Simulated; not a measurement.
`BC[SiH](N)Cl`, relaxed with RKS PBE0-D4/def2-TZVP in the Gaussian-basis code of the program from a PBE-D4/def2-SVP geometry. The force threshold is 0.005 eV/Å; the program also tests the step.

Charge 0, multiplicity 1.

Start:

```xyz
12

B     0.800   -1.794    0.465
C     1.042   -0.272    0.238
Si   -0.689    0.476    0.149
N    -0.677    1.938   -0.770
Cl   -1.928   -1.052   -0.656
H     0.456   -2.197    1.563
H     0.949   -2.600   -0.431
H     1.581   -0.014   -0.696
H     1.502    0.251    1.104
H    -1.267    0.790    1.492
H    -1.512    2.532   -0.756
H    -0.256    1.941   -1.703
```

(1) How much energy does the relaxation release, and in how many steps? (An estimate is asked.)

(2) Which bonds change most? (An estimate is asked.)

(3) Give the relaxed structure. (Estimate.)

Answers

(1) Computed: 6.48 kJ/mol, in 21 steps, 3 of them rejected.

(2) Computed: Si3–Cl5 from 2.125 to 2.079 Å; Si3–N4 from 1.727 to 1.703 Å; B1–H6 from 1.219 to 1.198 Å; B1–H7 from 1.215 to 1.195 Å.

(3) The calculation gave: 
```xyz
12

B     0.873   -1.788    0.608
C     0.969   -0.327    0.130
Si   -0.744    0.416    0.052
N    -0.659    1.964   -0.653
Cl   -1.959   -0.914   -0.986
H     0.733   -2.029    1.774
H     0.899   -2.698   -0.167
H     1.400   -0.207   -0.870
H     1.478    0.334    0.841
H    -1.375    0.562    1.381
H    -1.453    2.581   -0.590
H    -0.162    2.104   -1.518
```

Wall-clock time of a run on this molecule (12 atoms): PBE0-D4/def2-TZVP relaxation, 72 s. It ran on 4 threads of Arm Neoverse V2. The host was shared with other jobs. The program was a development build.
